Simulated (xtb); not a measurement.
C4H9OSn, charge +1, quintet, geometry from GFN2-xTB of the parent state (such geometries of metal compounds can be far from the true shape) (a higher spin typed on purpose: for a closed-shell molecule this is an excited state); GFN1-xTB (xtb).

xtb was given this input:
```
$ xtb mol.xyz --gfn 1 --chrg 1 --uhf 4 --json

# file mol.xyz
15

Sn     0.57860348     0.99037821     0.99602755
O     -0.13951525    -0.23880407    -0.24016626
C     -0.69301889    -1.18621963    -1.19298609
C      0.35754660    -2.26620988    -1.41139384
C     -1.96370062    -1.75208190    -0.57416742
C     -0.98384300    -0.41492838    -2.47294697
H      0.00267037    -3.01018296    -2.11844506
H      0.57924891    -2.75285016    -0.46071701
H      1.26974182    -1.81057548    -1.79876224
H     -1.71926578    -2.24375716     0.36831025
H     -2.42869660    -2.47166480    -1.24150070
H     -2.66452557    -0.93918319    -0.37975242
H     -0.05851124     0.02257598    -2.84991934
H     -1.69426393     0.38487527    -2.25993678
H     -1.40235463    -1.07107684    -3.23035818
```

What the program printed (banner, timings and long lists left out):

```
   ID    Z sym.   atoms
    1   50 Sn     1
    2    8 O      2
    3    6 C      3-6
    4    1 H      7-15

           -------------------------------------------------
          |                Calculation Setup                |
           -------------------------------------------------

           -------------------------------------------------
          |                 G F N 1 - x T B                 |
           -------------------------------------------------

          ...................................................
          :                      SETUP                      :
          :.................................................:
          :  # basis functions                  48          :
          :  # atomic orbitals                  47          :
          :  # shells                           31          :
          :  # electrons                        34          :
          :  # halogen bonds                     0          :
          :  max. iterations                   250          :
          :  Hamiltonian                  GFN1-xTB          :
          :  restarted?                      false          :
          :  GBSA solvation                  false          :
          :  PC potential                    false          :
          :  electronic temp.          300.0000000     K    :
          :  accuracy                    1.0000000          :
          :  -> integral cutoff          0.2500000E+02      :
          :  -> integral neglect         0.1000000E-07      :
          :  -> SCF convergence          0.1000000E-05 Eh   :
          :  -> wf. convergence          0.2000000E-04 e    :
          :  Broyden damping             0.4000000          :
          :  net charge                          1          :
          :  unpaired electrons                  4          :
          ...................................................

 iter      E             dE          RMSdq      gap      omega  full diag
   1    -19.4589284 -0.194589E+02  0.697E+00    1.89       0.0  T
   2    -19.6251472 -0.166219E+00  0.556E+00    0.58       1.0  T
   3    -19.6664740 -0.413268E-01  0.345E+00    0.95       1.0  T
   4    -19.1563211  0.510153E+00  0.543E+00    0.00       1.0  T
   5    -19.7127340 -0.556413E+00  0.232E+00    0.00       1.0  T
   6    -19.8190190 -0.106285E+00  0.522E-01    0.16       1.0  T
   7    -19.8208798 -0.186084E-02  0.199E-01    0.12       1.0  T
   8    -19.8217622 -0.882407E-03  0.112E-01    0.11       1.0  T
   9    -19.8219219 -0.159722E-03  0.748E-02    0.12       1.0  T
  10    -19.8204574  0.146458E-02  0.264E-01    0.08       1.0  T
  11    -19.8219972 -0.153984E-02  0.421E-02    0.11       1.0  T
  12    -19.8220301 -0.328757E-04  0.204E-02    0.10       1.3  T
  13    -19.8220341 -0.399327E-05  0.150E-02    0.10       1.7  T
  14    -19.8220387 -0.460374E-05  0.266E-03    0.11       9.7  T
  15    -19.8220388 -0.152656E-06  0.440E-04    0.11      58.7  T
  16    -19.8220388 -0.378779E-08  0.131E-04    0.11     197.0  T
  17    -19.8220388 -0.273058E-09  0.341E-05    0.11     757.2  T

   *** convergence criteria satisfied after 17 iterations ***

         :::::::::::::::::::::::::::::::::::::::::::::::::::::
         ::                     SUMMARY                     ::
         :::::::::::::::::::::::::::::::::::::::::::::::::::::
         :: total energy             -19.627776248965 Eh    ::
         :: gradient norm              0.301284288092 Eh/a0 ::
         :: HOMO-LUMO gap              0.105550604196 eV    ::
         ::.................................................::
         :: SCC energy               -19.822038826584 Eh    ::
         :: -> electrostatic           0.148358344142 Eh    ::
         :: repulsion energy           0.200675455054 Eh    ::
         :: dispersion energy         -0.006412877434 Eh    ::
         :: halogen bond corr.         0.000000000000 Eh    ::
         :: add. restraining           0.000000000000 Eh    ::
         :: total charge               1.000000000004 e     ::
         :::::::::::::::::::::::::::::::::::::::::::::::::::::

           -------------------------------------------------
          |                Property Printout                |
           -------------------------------------------------

    * Orbital Energies and Occupations

         #    Occupation            Energy/Eh            Energy/eV
      -------------------------------------------------------------
         1        2.0000           -1.0329260             -28.1073
       ...           ...                  ...                  ...
         7        2.0000           -0.8062808             -21.9400
         8        2.0000           -0.8062807             -21.9400
         9        2.0000           -0.8028430             -21.8465
        10        2.0000           -0.7629951             -20.7622
        11        2.0000           -0.7629951             -20.7622
        12        2.0000           -0.7404956             -20.1499
        13        2.0000           -0.7404955             -20.1499
        14        2.0000           -0.7388967             -20.1064
        15        2.0000           -0.7373667             -20.0648
        16        1.0000           -0.7099752             -19.3194
        17        1.0000           -0.7099752             -19.3194
        18        0.9194           -0.3580439              -9.7429
        19        0.9194           -0.3580439              -9.7429 (HOMO)
        20        0.1612           -0.3541650              -9.6373 (LUMO)
        21        0.0000           -0.3452728              -9.3954
        22        0.0000           -0.3452728              -9.3954
        23                         -0.3097792              -8.4295
        24                         -0.2962270              -8.0607
        25                         -0.2884686              -7.8496
        26                         -0.2884686              -7.8496
        27                         -0.2690812              -7.3221
        28                         -0.2690812              -7.3221
        29                         -0.2527440              -6.8775
        30                         -0.1854628              -5.0467
       ...                                ...                  ...
        47                          0.4342075              11.8154
      -------------------------------------------------------------
                  HL-Gap            0.0038789 Eh            0.1056 eV
             Fermi-level           -0.5398084 Eh          -14.6889 eV

  Mulliken/CM5 charges         n(s)   n(p)   n(d)
     1Sn   -0.01472  0.04471   1.957  1.975  0.083
     2O    -0.27687 -0.38039   1.810  4.467  0.000
     3C     0.33355  0.32216   1.118  2.549  0.000
     4C    -0.01264 -0.15765   1.065  2.948  0.000
     5C    -0.01264 -0.15765   1.065  2.948  0.000
     6C    -0.01264 -0.15765   1.065  2.948  0.000
     7H     0.08143  0.13492   0.919  0.000  0.000
     8H     0.12528  0.18029   0.875  0.000  0.000
     9H     0.12528  0.18029   0.875  0.000  0.000
    10H     0.12528  0.18029   0.875  0.000  0.000
    11H     0.08143  0.13492   0.919  0.000  0.000
    12H     0.12528  0.18029   0.875  0.000  0.000
    13H     0.12528  0.18029   0.875  0.000  0.000
    14H     0.12528  0.18029   0.875  0.000  0.000
    15H     0.08143  0.13492   0.919  0.000  0.000

Wiberg/Mayer (AO) data.
largest (>0.10) Wiberg bond orders for each atom

 ---------------------------------------------------------------------------
     #   Z sym  total        # sym  WBO       # sym  WBO       # sym  WBO
 ---------------------------------------------------------------------------
     1  50 Sn   0.536 --     2 O    0.403
     2   8 O    2.261 --     3 C    1.281     1 Sn   0.403     4 C    0.132
                             5 C    0.132     6 C    0.132
     3   6 C    3.837 --     2 O    1.281     6 C    0.815     5 C    0.815
                             4 C    0.815
     4   6 C    3.857 --     7 H    0.960     8 H    0.917     9 H    0.917
                             3 C    0.815     2 O    0.132
     5   6 C    3.857 --    11 H    0.960    10 H    0.917    12 H    0.917
                             3 C    0.815     2 O    0.132
     6   6 C    3.857 --    15 H    0.960    13 H    0.917    14 H    0.917
                             3 C    0.815     2 O    0.132
     7   1 H    0.995 --     4 C    0.960
     8   1 H    0.991 --     4 C    0.917
     9   1 H    0.991 --     4 C    0.917
    10   1 H    0.991 --     5 C    0.917
    11   1 H    0.995 --     5 C    0.960
    12   1 H    0.991 --     5 C    0.917
    13   1 H    0.991 --     6 C    0.917
    14   1 H    0.991 --     6 C    0.917
    15   1 H    0.995 --     6 C    0.960
 ---------------------------------------------------------------------------

Topologies differ in total number of bonds
Writing topology from bond orders to xtbtopo.mol

 dipole moment from electron density (au)
     X       Y       Z
  -2.2534  -3.8571  -3.8791  total (Debye):   15.038

           -------------------------------------------------
          | TOTAL ENERGY              -19.627776248965 Eh   |
          | GRADIENT NORM               0.301284288092 Eh/α |
          | HOMO-LUMO GAP               0.105550604196 eV   |
           -------------------------------------------------

normal termination of xtb
```
